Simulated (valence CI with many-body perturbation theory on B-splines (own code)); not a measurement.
**Ts⁹⁴⁺: one-electron terms**

Computed by valence CI with perturbative core correlation (CI+MBPT): five valence electrons over a frozen Dirac-Fock core [Ar], radial functions for each j: 7 s, 7 p, 8 d, 6 f, 4 g, 1 h, with the one-electron correlation potential Σ1, the two-electron term Σ2, the three-electron term Σ3, Breit, model QED; selected CI, second order for the rest, scaled by the run's own slope (own B-spline code, finite nucleus).

No measured spectrum was set against this ion. As an estimate, large intervals hold to a few tenths of a per cent, small ones and those within an open d or f shell to about a per cent. Excitations out of the core, of the other parity, are not computed and may begin above about 472 eV (a cautious bound); beyond it only levels of the ground parity were kept, without lifetimes. Only levels of the ground parity were solved; by the run's estimate the other parity begins above the list, which can be wrong where configurations are misplaced. The start configuration was taken from a lighter ion of the sequence.

These are the spectroscopic orbitals of the CI (the correlating ones are not listed), shaped by the core and the other valence electrons. h is the expectation value of the core's Dirac-Fock operator, without the valence repulsion; Σ1 is computed up to l = 3 at one energy for each symmetry, that of its lowest orbital but kept below the first core excitation, so for empty shells it is not the orbital's own correlation shift; Breit and QED include the response of the core.

```
Orbital  h (hartree)  Σ1 (cm⁻¹)  Breit (cm⁻¹)  QED (cm⁻¹)  ⟨r⟩ (bohr)
  4s1/2      -400.91     -11405        115966       81142      0.1883
  5s1/2      -243.31      -4142         53396       39040      0.3114
  6s1/2      -163.06      -2037         28413       21502      0.4665
  4p1/2      -394.69     -13687        182994       23027      0.1816
  5p1/2      -240.26      -5097         86385       11117      0.3058
  6p1/2      -161.36      -2555         45205        6136      0.4620
  4p3/2      -340.39      -9466         66005       21939      0.2134
  5p3/2      -213.79      -3834         33237       11212      0.3456
  6p3/2      -146.54      -1984         23067        6404      0.5102
  3d3/2      -606.14     -25999        174770       -4968     0.09295
  4d3/2      -332.18     -12958         66933        -276      0.1974
  5d3/2      -209.79      -5234         33523         119      0.3325
  3d5/2      -582.31     -16618         93395        4746     0.09891
  4d5/2      -322.53     -10792         37251        3125      0.2047
  5d5/2       -204.9      -4208         18796        1777      0.3414
  4f5/2      -315.87     -29291         14581       -2590      0.1783
  5f5/2      -201.81     -11276          6640       -1231      0.3167
  4f7/2      -312.09     -18345          4485        -399      0.1818
  5f7/2      -199.81      -7188          2360        -115      0.3209
  5g7/2      -198.07                     1352        -469      0.2833
  5g9/2      -197.03                      215         110      0.2857
```

Among the shells of the start configuration 3d5, Σ1 is largest in size for 3d3/2, where it is 0.020 % of h.

Lowest root of each symmetry, sizes in configuration state functions:

| J | Parity | Roots | Reference | Variational | Second order | Change by selected CI (cm⁻¹) | Change by second order (cm⁻¹) |
| --- | --- | --- | --- | --- | --- | --- | --- |
| 1/2 | even | 2 | 74 | 16382 | 3157 | -29945 | -2 |
| 3/2 | even | 3 | 127 | 25429 | 54842 | -27267 | -14 |
| 5/2 | even | 4 | 152 | 25321 | 64737 | -28596 | -33 |
| 7/2 | even | 3 | 137 | 24044 | 23564 | -26055 | -91 |
| 9/2 | even | 2 | 107 | 24186 | 19837 | -26809 | -75 |
| 11/2 | even | 2 | 67 | 24486 | 11768 | -24988 | -22 |

The calculation behind this needed 30 s on one thread of Intel Xeon at 2.3 GHz. The host was shared, so the time is rough.
